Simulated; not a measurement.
All-electron atom: the neptunium ion Np3+ in [Xe] 4f14 5d10 5f4.5 6s1.5 6p6 (fractional occupations, a model configuration).

Calculated with a radial shooting solver on a logarithmic mesh with Libxc functionals: non-relativistic Kohn-Sham, TPSS, spin-polarised, spherical densities, point nucleus; open shells are filled with parallel spins first (spin-orbit coupling, left out, can overturn this in heavy ions); meta-GGA in the generalised Kohn-Sham scheme; relativity is left out, which matters for an element this heavy.

Energy parts (hartree):
part                       energy
total                 -26333.3548
kinetic                26328.1663
electron-nucleus      -62394.0384
Hartree                10174.4155
exchange-correlation    -441.8982

Orbitals (lengths in bohr, moments of r in powers of bohr; r(90%) holds 90 % of the orbital's charge):
orbital,occ.,eigenvalue (hartree),<1/r>,<r>,r(90%)
1s up,1,-3778.284,92.46,0.01625,0.0289
1s down,1,-3778.283,92.46,0.01625,0.0289
2s up,1,-657.1949,21.93,0.06801,0.104
2s down,1,-657.1939,21.93,0.06801,0.104
2p up,3,-635.9150,21.97,0.05735,0.0924
2p down,3,-635.9142,21.97,0.05735,0.0924
3s up,1,-166.7660,8.645,0.1692,0.246
3s down,1,-166.7431,8.646,0.1692,0.246
3p up,3,-156.3644,8.607,0.1604,0.238
3p down,3,-156.3434,8.608,0.1604,0.238
3d up,5,-137.0025,8.558,0.1390,0.214
3d down,5,-136.9871,8.558,0.1390,0.214
4s up,1,-42.91407,3.923,0.3602,0.512
4s down,1,-42.90781,3.923,0.3602,0.512
4p up,3,-38.09175,3.845,0.3596,0.517
4p down,3,-38.08417,3.845,0.3596,0.517
4d up,5,-29.12383,3.695,0.3555,0.524
4d down,5,-29.11278,3.695,0.3555,0.524
4f up,7,-16.71564,3.461,0.3418,0.527
4f down,7,-16.69574,3.461,0.3417,0.526
5s up,1,-10.03050,1.816,0.7444,1.05
5s down,1,-9.95028,1.822,0.7426,1.04
5p up,3,-8.16196,1.727,0.7758,1.10
5p down,3,-8.07302,1.733,0.7736,1.10
5d up,5,-4.89921,1.528,0.8617,1.25
5d down,5,-4.79239,1.535,0.8588,1.25
6s up,1,-2.19571,0.7838,1.641,2.32
6s down,0.5,-2.10303,0.7700,1.666,2.36
6p up,3,-1.66149,0.7026,1.818,2.59
6p down,3,-1.58450,0.6865,1.853,2.64
5f up,4.5,-1.23669,1.062,1.233,1.94
5f down,0,-1.11814,1.050,1.257,2.00

The highest occupied level is 5f up at -33.652 eV. The spin density at the nucleus is 41.63 e/bohr^3 (1s 0.11, 2s -0.11, 3s -0.91, 4s 0.56, 5s -3.50, 6s 45.48). Virial ratio -V/T = 2.00020. The density falls to 0.001 e/bohr^3 at r = 3.61 bohr. Summed over all electrons, <r^2> = 53.97 bohr^2, which gives a Langevin (diamagnetic) susceptibility term of -42.7 x 10^-6 cm^3/mol.

The run behind this took 0.35 s of wall time on one thread (processor not recorded).
